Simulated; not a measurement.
Np, 93 electrons, occupied as [Hg] 5f4 6p5.75 6d1 7s2 7p0.25 (fractional occupations, a model configuration).

Calculated with a radial shooting solver on a logarithmic mesh with Libxc functionals: scalar-relativistic Kohn-Sham, PBE, spin-polarised, spherical densities, finite nucleus; open shells are filled with parallel spins first (spin-orbit coupling, left out, can overturn this in heavy ions); Fermi nuclear charge, rms radius 5.7436 fm.

Energy parts (hartree):
part                       energy
total                 -28748.1940
kinetic                33915.4707
electron-nucleus      -72861.3092
Hartree                10678.6254
exchange-correlation    -480.9810

Orbitals (lengths in bohr, moments of r in powers of bohr; <r^-3> diverges for s and p1/2):
| orbital | occ. | eigenvalue (hartree) | <r^-3> | <r> |
|---|---|---|---|---|
| 1s up | 1 | -4374.114 | - | 0.01344 |
| 1s down | 1 | -4374.114 | - | 0.01344 |
| 2s up | 1 | -821.4119 | - | 0.05640 |
| 2s down | 1 | -821.4109 | - | 0.05640 |
| 2p up | 3 | -680.3711 | 49730 | 0.05269 |
| 2p down | 3 | -680.3702 | 49730 | 0.05269 |
| 3s up | 1 | -208.2186 | - | 0.1455 |
| 3s down | 1 | -208.2043 | - | 0.1455 |
| 3p up | 3 | -169.1464 | 12110 | 0.1500 |
| 3p down | 3 | -169.1314 | 12110 | 0.1500 |
| 3d up | 5 | -135.6847 | 1333 | 0.1365 |
| 3d down | 5 | -135.6729 | 1334 | 0.1365 |
| 4s up | 1 | -53.46726 | - | 0.3148 |
| 4s down | 1 | -53.45743 | - | 0.3148 |
| 4p up | 3 | -40.70039 | 3203 | 0.3394 |
| 4p down | 3 | -40.69215 | 3202 | 0.3394 |
| 4d up | 5 | -28.00612 | 322.0 | 0.3520 |
| 4d down | 5 | -27.99707 | 322.0 | 0.3520 |
| 4f up | 7 | -14.62470 | 72.28 | 0.3474 |
| 4f down | 7 | -14.61053 | 72.27 | 0.3473 |
| 5s up | 1 | -12.01546 | - | 0.6536 |
| 5s down | 1 | -11.96725 | - | 0.6525 |
| 5p up | 3 | -8.05319 | 764.1 | 0.7363 |
| 5p down | 3 | -7.98935 | 769.5 | 0.7345 |
| 5d up | 5 | -3.91933 | 62.78 | 0.8627 |
| 5d down | 5 | -3.83844 | 63.42 | 0.8600 |
| 6s up | 1 | -1.90951 | - | 1.433 |
| 6s down | 1 | -1.81338 | - | 1.439 |
| 6p up | 3 | -0.95048 | 125.0 | 1.766 |
| 6p down | 2.75 | -0.86781 | 121.1 | 1.786 |
| 5f up | 4 | -0.23236 | 6.271 | 1.382 |
| 7s up | 1 | -0.18480 | - | 3.860 |
| 7s down | 1 | -0.15514 | - | 4.026 |
| 5f down | 0 | -0.14123 | 6.174 | 1.420 |
| 6d up | 1 | -0.12332 | 4.376 | 3.017 |
| 6d down | 0 | -0.07814 | 3.573 | 3.303 |
| 7p up | 0.25 | -0.05664 | 8.583 | 5.754 |
| 7p down | 0 | -0.04052 | 7.185 | 6.091 |

The highest occupied level is 7p up at -1.541 eV. The configuration is held as typed, so some empty levels lie below it. Summed over all electrons, <r^2> = 107.9 bohr^2, which gives a Langevin (diamagnetic) susceptibility term of -85.4 x 10^-6 cm^3/mol.

Cost: the calculation behind this needed 0.5 s (wall time) on one thread of Arm Neoverse N1. The host was shared with other jobs, which can slow a run.
